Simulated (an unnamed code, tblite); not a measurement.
Removing and adding an electron: C10 (the lowest singlet isomer of a short search). The state is a singlet with charge 0. Geometry: PBE-D4/def2-SVP. The unnamed code, gas phase; energy differences of separate SCF runs; the oxidised species was run as a doublet alone; the reduced species was run as a doublet alone.

```xyz
10

C     0.883   -1.967   -0.316
C     0.456    2.114    0.290
C     1.739   -0.988   -0.204
C    -2.000   -0.217    0.038
C    -0.815    1.816    0.292
C     2.168    0.235   -0.041
C     1.497    1.340    0.143
C    -1.623   -1.453   -0.154
C    -1.883    1.070    0.220
C    -0.422   -1.951   -0.268
```

The xTB rows come from tblite. HOMO above LUMO, or a gap near zero within one spin, warns that the state may not be the lowest or that an electron is smeared out. The structure comes from a short search, and lower isomers may exist.

```
             level  −HOMO (eV)  vertical IE (eV)  −LUMO (eV)  vertical EA (eV)  HOMO–LUMO gap (eV)  IE − EA (eV)                                                                                                            remarks
          GFN1-xTB       11.40             14.25        8.12              5.29                3.28          8.96                                                                                                                  –
          GFN2-xTB       10.54             13.67        7.53              4.59                3.01          9.07                                                                                                                  –
  PBE-D4/def2-TZVP        6.76              9.29        3.10                 –                3.66             –                                gap within one spin near zero (+1 doublet), restricted SCF unstable in HF (singlet)
 PBE-D4/def2-TZVPD        6.78                 –        3.13              0.83                3.65             –  HOMO above zero (-1 doublet), gap within one spin near zero (-1 doublet), restricted SCF unstable in HF (singlet)
 PBE0-D4/def2-TZVP        7.69              9.34        2.34                 –                5.35             –                                restricted SCF unstable in HF (singlet), spin-contaminated (⟨S²⟩ 0.85) (+1 doublet)
PBE0-D4/def2-TZVPD        7.70                 –        2.37              0.87                5.33             –                                              HOMO above zero (-1 doublet), restricted SCF unstable in HF (singlet)
```

Run but left out: HF/def2-SVP (singlet: restricted singlet, unstable towards broken spin symmetry); LC-ωPBE/def2-TZVP, MP2/def2-SVP, CCSD/def2-SVP, CCSD(T)/def2-SVP (charge +1 doublet: ⟨S²⟩ 1.26 to 3.69, where a pure state has 0.75); LC-ωPBE/def2-TZVPD (charge -1 doublet: ⟨S²⟩ 1.07, where a pure state has 0.75).   A HOMO above zero means that the electron is unbound at that level or that self-interaction error raises the level; the energy of removing that electron tells which. Raw xTB energy differences between charge states are shifted by several eV; the methods need an empirical correction for them.

Wall time of the runs with 10 atoms in the input: PBE-D4/def2-TZVP single point in the unnamed code (2 runs), 4.9 to 34 s each on 4 threads; PBE-D4/def2-TZVPD single point in the unnamed code (2 runs), 7 to 55 s each on 4 threads; PBE0-D4/def2-TZVP single point in the unnamed code (2 runs), 9 to 66 s each on 4 threads; PBE0-D4/def2-TZVPD single point in the unnamed code (2 runs), 9.5 s to 2.2 min each on 4 threads. They ran on Arm Neoverse V2. Each time covers all that its run computed. The hosts were shared, and the unnamed code was a development build.
